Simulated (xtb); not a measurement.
C$_{2}$Cl$_{2}$O$_{2}$Pt (SMILES [O+]#[C-]->[Pt]([Cl])([Cl])<-[C-]#[O+]), singlet, geometry from GFN2-xTB (such geometries of metal compounds can be far from the true shape).

The xtb input:
```
$ xtb mol.xyz --gfn 0 --etemp 1000 --json

# file mol.xyz
7

Pt     0.00000000     0.00000000    -0.00000000
Cl     2.12263974    -0.92553606     0.00158690
Cl    -2.12263974     0.92553606    -0.00158690
O      1.14019065     2.79347552     0.02902722
C      0.72643614     1.74604345     0.01820497
O     -1.14019065    -2.79347552    -0.02902722
C     -0.72643614    -1.74604345    -0.01820497
```

Task: What does this run give for the HOMO-LUMO gap, total energy (a free energy at this electronic temperature)?

Result: 
```json
{
 "HOMO-LUMO gap": "3.23 eV",
 "total energy (a free energy at this electronic temperature)": "-23.6615 Eh"
}
```
